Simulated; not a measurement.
Values are calculated unless marked as measured or tabulated.
I3+, configuration [Kr] 4d9 5s2 5p3 (not the ground configuration).

Level of theory: scalar-relativistic Kohn-Sham, PBE, spin-unpolarised, spherical densities, point nucleus (a radial shooting solver on a logarithmic mesh with Libxc functionals).

Energy parts (hartree):
total: -7112.31931
kinetic: 7466.05491
electron-nucleus: -17135.94159
Hartree: 2737.05424
exchange-correlation: -179.48687

Orbitals (lengths in bohr, moments of r in powers of bohr; r(90%) holds 90 % of the orbital's charge):
1s: occ. 2; eigenvalue (hartree) -1213.764; r(90%) 0.0490
2s: occ. 2; eigenvalue (hartree) -188.8817; r(90%) 0.181
2p: occ. 6; eigenvalue (hartree) -169.6871; r(90%) 0.167
3s: occ. 2; eigenvalue (hartree) -39.37072; r(90%) 0.461
3p: occ. 6; eigenvalue (hartree) -33.15151; r(90%) 0.468
3d: occ. 10; eigenvalue (hartree) -23.84411; r(90%) 0.453
4s: occ. 2; eigenvalue (hartree) -8.13350; r(90%) 1.06
4p: occ. 6; eigenvalue (hartree) -6.17036; r(90%) 1.15
4d: occ. 9; eigenvalue (hartree) -3.29454; r(90%) 1.36
5s: occ. 2; eigenvalue (hartree) -1.80799; r(90%) 2.55
5p: occ. 3; eigenvalue (hartree) -1.33704; r(90%) 2.95
6s: occ. 0; eigenvalue (hartree) -0.66283; r(90%) 5.35
4f: occ. 0; eigenvalue (hartree) -0.58617; r(90%) 3.39

The highest occupied level is 5p at -36.383 eV. The density falls to 0.001 e/bohr^3 at r = 3.68 bohr.

The calculation behind this took 0.17 s (wall time) on one thread (processor not recorded).
